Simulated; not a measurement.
Compare A (`C[Si](C)(O)O`) with its isomer B (`CO[SiH2]CO`).

Gas-phase electronic energies from the program, PBE0-D4/def2-TZVP geometries. CCSD(T)/CBS adds triple-zeta CCSD(T) − MP2 to the extrapolated MP2 energy (def2 sets, frozen cores). Functionals use def2-TZVPP. B3LYP here is the variant with VWN-RPA as its local correlation; programs differ in this. One conformer a species, not always the lowest.

Question: Which is lower in electronic energy at CCSD(T)/CBS, and by how much? (Best estimate.)

Answer: Computed: A, by 80.9 kcal/mol.

Question: Give E(B) − E(A) in kcal/mol with B2PLYP, CCSD(T)/def2-SVP, PBE0-D4, HF/def2-TZVPP, B3LYP, r2SCAN-D4, CCSD(T)/def2-TZVPP. (An estimate is asked.)

Answer: the program gave: B2PLYP 79.1, CCSD(T)/def2-SVP 69.3, PBE0-D4 78.3, HF/def2-TZVPP 77.4, B3LYP 76.7, r2SCAN-D4 80.7, CCSD(T)/def2-TZVPP 79.5. None reverses the order clearly.

Question: Does the order hold for the free energy at 298.15 K (harmonic terms from PBE0-D4)? (Best estimate.)

Answer: the program gave: Yes: G(B) − G(A) = +80.3 kcal/mol, for one conformer each. Modes under 60 cm⁻¹, often nearly free rotors, make the harmonic entropy too high.

Largest T1 diagnostic: 0.011.

From BLYP to BHLYP (50 % exact exchange), in def2-TZVPP and without D4, E(B) − E(A) moves by +4.3 kcal/mol. At CCSD(T), def2-SVP lies −11.6 kcal/mol from the extrapolated value and def2-TZVPP −1.4 kcal/mol.

Wall-clock times of runs on species here (13 atoms): PBE0-D4/def2-TZVPP single point (2 runs), 2.7 to 3.1 s each; CCSD(T)/def2-SVP single point (2 runs), 6 to 7 s each; PBE0-D4/def2-TZVP relaxation (2 runs), 37 to 75 s each; CCSD(T)/def2-TZVPP single point (2 runs), 3.2 to 3.9 min each. They ran on 4 threads of Arm Neoverse V2. The hosts were shared with other jobs. The program was a development build.
